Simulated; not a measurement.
The same substitution along the group B, Al, Ga, In.

Gas-phase electronic energies from the program, PBE0-D4/def2-TZVP geometries. CCSD(T)/CBS is the MP2 limit (def2-TZVPP, def2-QZVPP) plus CCSD(T) − MP2 in def2-TZVPP, frozen cores. This one scheme is used for every species. DFT in def2-TZVPP. Elements past krypton have def2 core potentials. For Br, Ga, In, Mg outer-core shells are correlated without core-valence functions, which leaves a few kJ/mol of doubt a bond. Scalar relativity is left out up to krypton. Each species was taken in one conformer, which may not be the lowest.

```json
{"reaction": "`COB(N)N` + `[OH][Mg][Br]` → `C[O][Mg][Br]` + `NB(N)O`", "CCSD(T)/CBS(def2) (kcal/mol)": "1.4"}
{"reaction": "`C[O][Al]([NH2])[NH2]` + `[OH][Mg][Br]` → `C[O][Mg][Br]` + `[NH2][Al]([NH2])[OH]`", "CCSD(T)/CBS(def2) (kcal/mol)": "?"}
{"reaction": "`C[O][Ga]([NH2])[NH2]` + `[OH][Mg][Br]` → `C[O][Mg][Br]` + `[NH2][Ga]([NH2])[OH]`", "CCSD(T)/CBS(def2) (kcal/mol)": "-0.8"}
{"reaction": "`C[O][In]([NH2])[NH2]` + `[OH][Mg][Br]` → `C[O][Mg][Br]` + `[NH2][In]([NH2])[OH]`", "CCSD(T)/CBS(def2) (kcal/mol)": "-1.0"}
```

Q: Fill in the missing values. (Best estimate.)

A: The calculation gave: `C[O][Al]([NH2])[NH2]` + `[OH][Mg][Br]` → `C[O][Mg][Br]` + `[NH2][Al]([NH2])[OH]`: -1.1 kcal/mol.

Largest T1 diagnostic: 0.015, for `[NH2][In]([NH2])[OH]`.

Wall times of runs on species here (4 to 12 atoms): PBE0-D4/def2-TZVPP single point (10 runs), 1.9 to 12 s each; PBE0-D4/def2-TZVP vibrational analysis (10 runs), 49 s to 8.5 min each. They ran on 2 to 4 threads of various AMD EPYC, Arm Neoverse and Intel Xeon processors (where recorded). Some hosts were shared, and the program was a development build.
